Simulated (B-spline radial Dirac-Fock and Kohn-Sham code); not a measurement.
## Conversion-electron coefficients: Es, 179 keV

Z = 99 (einsteinium), transition energy 179 keV. Method: a Dirac-Hartree-Slater potential of the neutral atom with a Latter tail (no hole, which puts coefficients of high multipoles low close above an edge), finite nucleus with surface currents. Computed with a radial finite-basis atomic code. Subshells that would emit electrons below 1 keV are left out.

```
subshell  electron energy (keV)        E2     E4        M2      M3    M4
       K                  39.90     0.143  0.253      19.3    28.0  32.5
      L1                 152.18    0.0947   9.02      7.40    36.0   174
      L2                 152.99     0.836    116      1.09    6.85  41.1
      L3                 158.59     0.372   36.0      1.17    32.4   389
      M1                 172.05    0.0285   3.40      1.99    11.0  61.4
      M2                 172.43     0.232   38.2     0.323    2.21  14.6
      M3                 173.75     0.110   11.4     0.355    10.6   140
      M4                 174.37   0.00181   2.83   0.00676   0.203  3.50
      M5                 174.63  0.000764   2.05  0.000326  0.0953  6.33
   total                             1.96    242      32.7     137   953
```

Q: For a pure M4 transition, what fraction of decays emits a photon?

A: 1/(1 + α) = 0.00105 with the total α = 953; the total includes the outer subshells that are not listed.
